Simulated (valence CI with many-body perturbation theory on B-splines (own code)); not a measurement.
Values are calculated unless marked as measured or tabulated.
Lr81+ in three bases

Level of theory: configuration interaction combined with many-body perturbation theory (CI+MBPT): four valence electrons over a frozen Dirac-Fock core [Ar], radial functions for each j: 7 s, 7 p, 8 d, 6 f, 4 g, 1 h, with the one-electron correlation potential Σ1 (screened to all orders), the two-electron term Σ2, the three-electron term Σ3, Breit, model QED; selected single and double excitations, second order for the rest, scaled by the run's own slope (own B-spline code, finite nucleus).

No measured spectrum was set against this ion. As an estimate, large intervals hold to a few tenths of a per cent, small ones and those within an open d or f shell to about a per cent. Only levels of the ground parity were solved; by the run's estimate the other parity begins above the list, which can be wrong where configurations are misplaced.

The reference run has the lowest level (3d3/2^4) J=0 and an ionisation energy of 11476.6 eV. Its largest variational space holds 9912 state functions.

Levels are named by their leading jj configuration (3d3/2^4 stands for four electrons in 3d with j = 3/2), which in mixed levels can hold well under half, so a name can repeat and another be missing.

Changed runs:
A. basis 6 s, 6 p, 5 d, 5 f, 1 g
B. basis 5 s, 5 p, 4 d, 4 f

Excitation energies of the reference run in cm⁻¹, and shifts in cm⁻¹:

| Level | Reference | A | B |
| --- | --- | --- | --- |
| (3d3/2^3 3d5/2) J=1 | 2657700 | -241 | -413 |
| (3d3/2^3 3d5/2) J=4 | 2778400 | +67 | +355 |
| (3d3/2^3 3d5/2) J=2 | 2852660 | +2.4 | +548 |
| (3d3/2^3 3d5/2) J=3 | 2886450 | +24 | +586 |
| Ionisation energy (eV) | 11476.6 | -0.075 | -0.13 |

Cost: 3 timed runs behind this needed 11 to 15 s of wall time each, on one thread of Arm Neoverse V2. The hosts were shared with other jobs.
